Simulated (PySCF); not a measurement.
CaCl, SMILES [Cl][Ca+], charge +1. Heavy atoms are numbered as in [Ca+:1][Cl:2].

The structure is a stationary point at PBE-D3(BJ)/def2-TZVPD. The multiplicity is an assumed one; other spin states were not compared.

All values below come from PBE0/def2-TZVPD (PySCF).

Mulliken values depend strongly on the basis, most of all with diffuse functions as here. ESP charges are fitted to the potential on shells at 1.4 to 2.0 van der Waals radii. Atomic charges (e), one atom of each kind:

```json
[
 {"atom": "Ca1", "ESP fit": "1.45", "IAO": "1.89", "Mulliken": "1.57", "meta-Löwdin": "1.71"},
 {"atom": "Cl2", "ESP fit": "-0.45", "IAO": "-0.89", "Mulliken": "-0.57", "meta-Löwdin": "-0.71"}
]
```
